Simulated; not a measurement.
Reactions of C₇H₁₂, SMILES `CC#CCCCC`.

Program: an electronic-structure code. Geometries: PBE0-D4/def2-TZVP. ΔE: electronic, gas phase. CCSD(T)/CBS is the MP2 limit (def2-TZVPP, def2-QZVPP) plus CCSD(T) − MP2 in def2-TZVPP, frozen cores. This one scheme is used for every species. Triplets are unrestricted, without spin–orbit coupling. def2 core potentials past Kr. For Br, Te outer-core shells are correlated without core-valence functions, which leaves a few kJ/mol of doubt a bond. Scalar relativity is left out up to krypton. Each species was taken in one conformer, which may not be the lowest.

| reaction | CCSD(T)/CBS(def2) (kJ/mol) |
| --- | --- |
| `CC#CCCCC` → `C#CCCCC` + `[CH2]` (triplet) | ? |
| `CC#CCCCC` + `C[SiH2]O` → `CCO[SiH2]C` + `CC#CCC` | ? |
| `CC#CCCCC` → `CCC1C=CCC1` | ? |
| `CC#CCCCC` + `BO` → `BOCCC` + `CC#CC` | 38 |
| `CC#CCCCC` + `[SiH3][TeH]` → `CC[Te][SiH3]` + `CC#CCC` | -5 |
| `CC#CCCCC` + H₂ → `C#CCCCC` + CH₄ | -50 |
| `CC#CCCCC` + CH₃NH₂ → `CC#CNC` + `CCCC` | 35 |
| `CC#CCCCC` + HBr → `CCCCBr` + `C#CC` | 24 |
| `CC#CCCCC` + `CO[Si](N)(F)Cl` → `CN[Si](F)(Cl)OC` + `CC#CCCC` | 42 |
| `CC#CCCCC` + H₂ → `CC#CCCC` + CH₄ | -67 |

Question: Fill in the missing values. (Best estimate.)

Answer: Computed: `CC#CCCCC` → `C#CCCCC` + `[CH2]` (triplet): +453.6 kJ/mol; `CC#CCCCC` + `C[SiH2]O` → `CCO[SiH2]C` + `CC#CCC`: +44.5 kJ/mol; `CC#CCCCC` → `CCC1C=CCC1`: -104.1 kJ/mol.

Largest T1 diagnostic: 0.014, for `BO`.

Wall-clock times of runs on species here: PBE0-D4/def2-TZVP vibrational analysis (17 runs), 0.15 s to 5.2 min each. They ran on 2 to 4 threads of various AMD EPYC, Arm Neoverse and Intel Xeon processors (where recorded), plus one NVIDIA H100 GPU for 3 of the runs. Some shared hosts and GPUs; development build.
